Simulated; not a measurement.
Values are calculated unless marked as measured or tabulated.
Correlation energies from several functionals, in hartree. Species: Sc3+ [Ar]; Eu+ [Xe] 4f7 6s1; Rf3+ [Rn] 5f14 7s1. Level of theory: non-relativistic Kohn-Sham, PBE, spin-polarised, spherical densities, point nucleus (a radial shooting solver on a logarithmic mesh with Libxc functionals). Every spin shell is full or empty, so the densities are truly spherical. Functionals are evaluated on that one density, not self-consistently.

functional      Sc3+      Eu+     Rf3+
PW92         -1.5508  -6.1351  -11.073
VWN5         -1.5581  -6.1615  -11.116
PZ           -1.5478  -6.1277  -11.088
Wigner      -0.95265  -3.2316  -5.4874
Chachiyo     -1.5250  -6.0525  -10.965
PBE         -0.75398  -3.4994  -6.6661
PBEsol      -0.87436  -3.9423  -7.4154
P86         -0.86087  -3.9534  -7.4560
PW91        -0.82875  -3.7719  -7.1318
AM05         -1.4128  -5.7469  -10.497
OP (B88)    -0.78428  -3.1345  -5.5972
TPSS        -0.75842  -3.4991  -6.6610
r2SCAN      -0.74506  -3.5557  -6.7341
B95         -0.90609  -4.3199  -8.3685

Run times: 3 timed runs behind this took 0.19 to 0.52 s of wall time each, on one thread (processor not recorded).
